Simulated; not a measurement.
**Nudged elastic band run: ClF4H2Ta**

The input (input.yaml):

```yaml
crystal:
  periodic: [false, false, false]
  atoms:
    - { symbol: Ta, position_ang: [-0.202794, -0.315776, 0.012983] }
    - { symbol: F, position_ang: [1.648298, -0.248581, -0.219277] }
    - { symbol: F, position_ang: [0.110819, -0.177401, 1.87042] }
    - { symbol: F, position_ang: [-0.333711, -0.733848, -1.824409] }
    - { symbol: Cl, position_ang: [-1.378601, 1.641805, -0.139641] }
    - { symbol: F, position_ang: [-1.214438, -1.841107, 0.364501] }
    - { symbol: H, position_ang: [1.633133, 2.880409, -0.836206] }
    - { symbol: H, position_ang: [2.157391, 2.330797, -0.800772] }
basis:
  gaussian: { orbitals: def2-SVP }
hamiltonian:
  xc: b3lyp
  dispersion: d4
neb:
  order_check: false
  images: 9
  f_tol: 0.03
  max_iterations: 34
  final_atoms:
    - { symbol: Ta, position_ang: [-0.27987367, 0.41688977, -0.11310729] }
    - { symbol: F, position_ang: [2.03853003, -0.17915389, -0.33217195] }
    - { symbol: F, position_ang: [0.23069205, 0.81607738, 1.65900538] }
    - { symbol: F, position_ang: [-0.2700555, 0.22483207, -1.99014601] }
    - { symbol: Cl, position_ang: [-2.40178324, 1.25511728, 0.04219947] }
    - { symbol: F, position_ang: [-0.12015905, -1.43543191, 0.16463926] }
    - { symbol: H, position_ang: [0.81831162, 1.77388301, -0.48382177] }
    - { symbol: H, position_ang: [2.40443477, 0.6640843, -0.51899808] }
  initial_path:
    images:
      - { positions_ang: [[-0.202794, -0.315776, 0.012983], [1.648298, -0.248581, -0.219277], [0.110819, -0.177401, 1.87042], [-0.333711, -0.733848, -1.824409], [-1.378601, 1.641805, -0.139641], [-1.214438, -1.841107, 0.364501], [1.633133, 2.880409, -0.836206], [2.157391, 2.330797, -0.800772]] }
      - { positions_ang: [[-0.16055107, -0.25260071, 0.01290697], [1.77617538, -0.19527272, -0.18392015], [0.09962924, -0.13714177, 1.88471542], [-0.27457457, -0.59181724, -1.84286548], [-1.35159427, 1.73928363, -0.10841546], [-1.16008684, -1.80862167, 0.3028421], [1.43333007, 2.657826, -0.85564314], [2.05776905, 2.12464247, -0.78202126]] }
      - { positions_ang: [[-0.11830813, -0.18942541, 0.01283094], [1.90405277, -0.14196444, -0.14856331], [0.08843947, -0.09688255, 1.89901084], [-0.21543814, -0.44978648, -1.86132195], [-1.32458754, 1.83676226, -0.07718992], [-1.10573567, -1.77613634, 0.24118321], [1.23352714, 2.43524301, -0.87508029], [1.9581471, 1.91848795, -0.76327051]] }
      - { positions_ang: [[-0.0760652, -0.12625012, 0.01275491], [2.03193015, -0.08865617, -0.11320646], [0.07724971, -0.05662332, 1.91330626], [-0.1563017, -0.30775571, -1.87977843], [-1.29758081, 1.93424089, -0.04596438], [-1.05138451, -1.74365101, 0.17952431], [1.03372421, 2.21266001, -0.89451743], [1.85852515, 1.71233342, -0.74451977]] }
      - { positions_ang: [[-0.03382226, -0.06307482, 0.01267888], [2.15980753, -0.03534789, -0.07784962], [0.06605995, -0.01636409, 1.92760168], [-0.09716527, -0.16572495, -1.89823491], [-1.27057408, 2.03171952, -0.01473884], [-0.99703335, -1.71116568, 0.11786541], [0.83392128, 1.99007701, -0.91395458], [1.7589032, 1.5061789, -0.72576903]] }
      - { positions_ang: [[0.00842067, 0.00010047, 0.01260286], [2.28768492, 0.01796039, -0.04249277], [0.05487019, 0.02389514, 1.94189709], [-0.03802884, -0.02369419, -1.91669138], [-1.24356735, 2.12919815, 0.0164867], [-0.94268219, -1.67868034, 0.05620651], [0.63411834, 1.76749401, -0.93339172], [1.65928125, 1.30002437, -0.70701828]] }
      - { positions_ang: [[-0.0492382, 0.08345833, -0.01253917], [2.23785394, -0.02146247, -0.10042861], [0.09003456, 0.18233158, 1.88531875], [-0.08443417, 0.02601106, -1.93138231], [-1.47521052, 1.95438198, 0.02162925], [-0.77817756, -1.63003066, 0.07789306], [0.670957, 1.76877181, -0.84347773], [1.80831195, 1.17283636, -0.66941424]] }
      - { positions_ang: [[-0.10689706, 0.16681619, -0.0376812], [2.18802296, -0.06088532, -0.15836444], [0.12519893, 0.34076803, 1.82874041], [-0.1308395, 0.07571631, -1.94607323], [-1.7068537, 1.7795658, 0.02677181], [-0.61367293, -1.58138097, 0.09957961], [0.70779565, 1.77004961, -0.75356374], [1.95734266, 1.04564834, -0.6318102]] }
      - { positions_ang: [[-0.16455593, 0.25017405, -0.06282323], [2.13819198, -0.10030818, -0.21630028], [0.1603633, 0.49920448, 1.77216207], [-0.17724484, 0.12542156, -1.96076416], [-1.93849688, 1.60474963, 0.03191436], [-0.4491683, -1.53273128, 0.12126616], [0.74463431, 1.77132741, -0.66364975], [2.10637336, 0.91846033, -0.59420616]] }
      - { positions_ang: [[-0.2222148, 0.33353191, -0.08796526], [2.08836101, -0.13973104, -0.27423611], [0.19552767, 0.65764093, 1.71558372], [-0.22365017, 0.17512681, -1.97545509], [-2.17014006, 1.42993346, 0.03705692], [-0.28466368, -1.4840816, 0.14295271], [0.78147296, 1.77260521, -0.57373576], [2.25540406, 0.79127231, -0.55660212]] }
      - { positions_ang: [[-0.27987367, 0.41688977, -0.11310729], [2.03853003, -0.17915389, -0.33217195], [0.23069205, 0.81607738, 1.65900538], [-0.2700555, 0.22483207, -1.99014601], [-2.40178324, 1.25511728, 0.04219947], [-0.12015905, -1.43543191, 0.16463926], [0.81831162, 1.77388301, -0.48382177], [2.40443477, 0.6640843, -0.51899808]] }
```

Launched with:

```bash
$ dft run input.yaml --threads 2 --pin off --max-ram 3072MiB --backend cpu --events-out ev --progress --plain --runs-dir out
```

Output, in part (warnings, iteration lines, the closing report on the highest movable image, with atoms numbered from 0):

```
NEB end point (image 0): max|allowed force component| = 1.044e-2 eV/Å (the criterion of neb.relax_end_points is 1.000e-2)
NEB end point (image 10): max|allowed force component| = 2.431e-2 eV/Å (the criterion of neb.relax_end_points is 1.000e-2)
NEB iter   1: max|band force component| = 4.220e0 eV/Å  barrier→ = 3.4062 eV  barrier← = 2.0552 eV  Δτ_max = 0.2000 Å  (330 SCF iters)
NEB iter   2: max|band force component| = 6.512e0 eV/Å  barrier→ = 2.0874 eV  barrier← = 0.7365 eV  Δτ_max = 0.1046 Å  (328 SCF iters)
NEB iter   3: max|band force component| = 2.193e0 eV/Å  barrier→ = 1.8072 eV  barrier← = 0.4562 eV  Δτ_max = 0.2000 Å  (294 SCF iters)
NEB iter   4: max|band force component| = 2.794e0 eV/Å  barrier→ = 1.6825 eV  barrier← = 0.3315 eV  Δτ_max = 0.1010 Å  (303 SCF iters)
NEB iter   5: max|band force component| = 1.163e0 eV/Å  barrier→ = 1.5982 eV  barrier← = 0.2473 eV  Δτ_max = 0.2000 Å  (288 SCF iters)
NEB iter   6: max|band force component| = 1.443e0 eV/Å  barrier→ = 1.6288 eV  barrier← = 0.2778 eV  Δτ_max = 0.1014 Å  (307 SCF iters)
NEB iter   7: max|band force component| = 2.068e0 eV/Å  barrier→ = 1.4724 eV  barrier← = 0.1214 eV  Δτ_max = 0.0504 Å  (298 SCF iters)
NEB iter   8: max|band force component| = 2.233e0 eV/Å  barrier→ = 1.4237 eV  barrier← = 0.0727 eV  Δτ_max = 0.1015 Å  (285 SCF iters)
NEB iter   9: max|band force component| = 2.080e0 eV/Å  barrier→ = 1.4520 eV  barrier← = 0.1010 eV  Δτ_max = 0.1975 Å  (292 SCF iters)
NEB iter  10: max|band force component| = 8.523e-1 eV/Å  barrier→ = 1.5171 eV  barrier← = 0.1661 eV  Δτ_max = 0.1073 Å  (292 SCF iters)
NEB iter  11: max|band force component| = 6.233e-1 eV/Å  barrier→ = 1.4772 eV  barrier← = 0.1263 eV  CI = image 8  Δτ_max = 0.0744 Å  (288 SCF iters)
NEB iter  12: max|band force component| = 2.427e-1 eV/Å  barrier→ = 1.5323 eV  barrier← = 0.1814 eV  CI = image 8  Δτ_max = 0.0269 Å  (295 SCF iters)
NEB iter  13: max|band force component| = 1.150e-1 eV/Å  barrier→ = 1.5308 eV  barrier← = 0.1798 eV  CI = image 8  Δτ_max = 0.0199 Å  (293 SCF iters)
NEB iter  14: max|band force component| = 1.150e-1 eV/Å  barrier→ = 1.5301 eV  barrier← = 0.1791 eV  CI = image 8  Δτ_max = 0.0062 Å  (289 SCF iters)
NEB iter  15: max|band force component| = 3.242e-2 eV/Å  barrier→ = 1.5302 eV  barrier← = 0.1792 eV  CI = image 8  Δτ_max = 0.0039 Å  (281 SCF iters)
NEB iter  16: max|band force component| = 1.535e-2 eV/Å  barrier→ = 1.5302 eV  barrier← = 0.1793 eV  CI = image 8  Δτ_max = 0.0000 Å  (513 SCF iters)
Total energy: -24970.02226524 eV, -917.6313929586 hartree
Atom 0 at    -0.140545     0.321119    -0.120905 Å, force     0.001989    -0.004873     0.005829 eV/Å
Atom 1 at     1.948687    -0.253725    -0.322576 Å, force    -0.004426    -0.016126    -0.007784 eV/Å
Atom 2 at     0.324435     0.789909     1.640235 Å, force    -0.001651     0.001796    -0.000495 eV/Å
Atom 3 at    -0.162572     0.301507    -2.001504 Å, force     0.003316     0.004739    -0.001136 eV/Å
Atom 4 at    -2.188566     1.344635     0.015125 Å, force     0.002067    -0.001925     0.000891 eV/Å
Atom 5 at    -0.363923    -1.507502     0.153321 Å, force     0.000135     0.001751     0.001403 eV/Å
Atom 6 at     1.158979     1.687523    -0.475680 Å, force    -0.000326    -0.004246    -0.012560 eV/Å
Atom 7 at     1.843602     0.852833    -0.460417 Å, force    -0.001104     0.018884     0.013853 eV/Å
Dipole moment:    -0.057939     0.223154    -0.022892 e Å
```

The forces met the threshold. A vibrational analysis at the climbing image gives one clearly imaginary mode, 761i cm⁻¹: a first-order saddle point. The orbitals stay closed-shell, which can raise the energy where a bond breaks towards radicals; this wasn't checked here.

Final band (atoms are numbered from 1 in the order of the input):

```csv
image,path coordinate (Å),energy (eV),H7–H8 (Å),Ta1–H7 (Å),F2–H8 (Å)
0,0.00,0.00,0.76,3.78,2.69
1,0.46,0.01,0.76,3.42,2.57
2,0.91,0.05,0.76,3.12,2.50
3,1.37,0.06,0.76,2.85,2.48
4,1.82,0.06,0.76,2.63,2.49
5,2.28,0.10,0.76,2.59,2.33
6,2.73,0.26,0.76,2.36,1.96
7,3.19,0.84,0.81,2.10,1.57
8,3.64,1.53,1.08,1.92,1.12
9,4.04,1.39,1.49,1.82,0.96
10,4.44,1.35,1.94,1.78,0.94
```

Run time: 8.9 min on 2 threads of Arm Neoverse V2 (shared host), peak memory 0.3 GiB.
